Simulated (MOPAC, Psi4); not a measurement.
Intermolecular potential of H2S ··· C4H4S (SMILES S and c1ccsc1). Monomers: optimised at B3LYP-D3(BJ) (def2-TZVP), held rigid. Orientation: lowest of the rigid-body minima from ten starts at GFN2-xTB. R is the distance of the centres of mass, along which the second monomer moves.

- HF/aug-cc-pVDZ, counterpoise-corrected (Psi4)
- AM1, restricted, heats of formation (MOPAC)
- SAPT0/jun-cc-pVDZ, frozen core (Psi4)

Interaction energies in kcal/mol:

```json
[
 {"R / Å": "3.10", "HF/aug-cc-pVDZ": "11.78", "AM1": "4.33"},
 {"R / Å": "3.30", "HF/aug-cc-pVDZ": "6.31", "AM1": "2.51"},
 {"R / Å": "3.52", "HF/aug-cc-pVDZ": "3.07", "AM1": "1.39"},
 {"R / Å": "3.70", "HF/aug-cc-pVDZ": "1.64", "AM1": "0.82"},
 {"R / Å": "3.89", "HF/aug-cc-pVDZ": "0.79", "AM1": "0.41"},
 {"R / Å": "4.10", "HF/aug-cc-pVDZ": "0.30", "AM1": "0.13"},
 {"R / Å": "4.37", "HF/aug-cc-pVDZ": "0.01", "AM1": "-0.07"},
 {"R / Å": "4.69", "HF/aug-cc-pVDZ": "-0.11", "AM1": "-0.16"},
 {"R / Å": "5.19", "HF/aug-cc-pVDZ": "-0.14", "AM1": "-0.18"},
 {"R / Å": "5.86", "HF/aug-cc-pVDZ": "-0.12", "AM1": "-0.14"},
 {"R / Å": "6.94", "HF/aug-cc-pVDZ": "-0.08", "AM1": "-0.08"},
 {"R / Å": "8.23", "HF/aug-cc-pVDZ": "-0.05", "AM1": "-0.05"}
]
```

### Question
What does SAPT0/jun-cc-pVDZ give at the same points?

### Answer
3.10: 4.21; 3.30: 0.79; 3.52: -0.85; 3.70: -1.33; 3.89: -1.43; 4.10: -1.34; 4.37: -1.11; 4.69: -0.85; 5.19: -0.55; 5.86: -0.32; 6.94: -0.16; 8.23: -0.08 (kcal/mol).
